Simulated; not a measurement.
A single point on C2H7ClOSSn (`C[O][SnH]([Cl])[S]C`).

```yaml
crystal:
  periodic: [false, false, false]
  atoms:
    - {symbol: C, position_ang: [-2.564183, 0.316776, 0.301473]}
    - {symbol: O, position_ang: [-1.628246, 0.913007, 1.173661]}
    - {symbol: Sn, position_ang: [0.271768, 0.881324, 0.758508]}
    - {symbol: Cl, position_ang: [0.577616, 1.912839, -1.316345]}
    - {symbol: S, position_ang: [0.912758, -1.394508, 0.487284]}
    - {symbol: C, position_ang: [2.270852, -1.234774, -0.711745]}
    - {symbol: H, position_ang: [-3.541885, 0.354215, 0.788286]}
    - {symbol: H, position_ang: [-2.633227, 0.855388, -0.650833]}
    - {symbol: H, position_ang: [-2.327326, -0.732632, 0.088633]}
    - {symbol: H, position_ang: [1.034704, 1.826133, 1.943256]}
    - {symbol: H, position_ang: [1.960995, -0.663620, -1.584867]}
    - {symbol: H, position_ang: [3.152008, -0.782112, -0.259310]}
    - {symbol: H, position_ang: [2.514177, -2.252048, -1.018001]}
basis:
  gaussian: {orbitals: def2-QZVPP}
correlation: {method: mp2}
```

```sh
$ dft run in.yaml --threads 2 --pin off --events-out ev --progress --plain --max-ram 22528MiB --backend cuda --devices 0, --max-vram 18GiB
```

Output, abridged:

```
Functional definition: HF
3614 factors; integrals over basis functions are off by at most 8.5e-4 eV
mean field evaluation 1: about -33336.2168 eV, gradient 4.3e1 eV
mean field evaluation 2: about -33336.4043 eV, gradient 4.3e1 eV
mean field evaluation 4: about -33340.6836 eV, gradient 5.1e0 eV
mean field evaluation 8: about -33340.7695 eV, gradient 4.0e-1 eV
mean field evaluation 16: about -33340.7706 eV, gradient 2.4e-6 eV
mean field -33340.77063327 eV, -1225.2507215867 hartree, gradient 2.4e-6 eV, S^2 0.000000; 0 other end points of the search recorded, 0 dependent functions left out
17 core orbitals not correlated: weight in the atoms' cores, before any rotation towards them, 1.000 or more for the frozen orbitals, at most 0.000 for the correlated occupied ones
reference -33340.77063327 eV, -1225.2507215867 hartree; 24, 24 occupied and 562, 562 virtual orbitals, 3614 factors
second order -42.70064230 eV of doubles, -0.00000000 eV of singles
Total energy: -33383.47127557 eV, -1226.8199412478 hartree
```

Hardware: 2 threads of an AMD EPYC 7R13 on a shared host and a share of an NVIDIA H100 80 GB. Wall time 5.5 s, peak host memory 1.2 GiB.
